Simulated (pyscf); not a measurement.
Structures and frequencies: ωB97X-D3(BJ)/def2-SVP in PySCF.

Problem. How much does it cost (ΔH, 298 K, ωB97M-D3(BJ)/def2-TZVP) to split F–CH(F)–CH₂–CH₂–Br at its C–C bond into •H₂C–CH(F)–F + •H₂C–Br?

Solution. C–C to •H₂C–CH(F)–F + •H₂C–Br: 380.6 kJ/mol. The 7 functionals that were run give +342.2 (r²SCAN) to +384.5 kJ/mol (M06-2X). •H₂C–CH(F)–F lies 22.5 kJ/mol over its isomer H₃C–C•(F)–F, and others may lie lower still (electronic energy, ωB97M-D3(BJ)). Elements up to Kr have no core potential and no relativistic terms here.
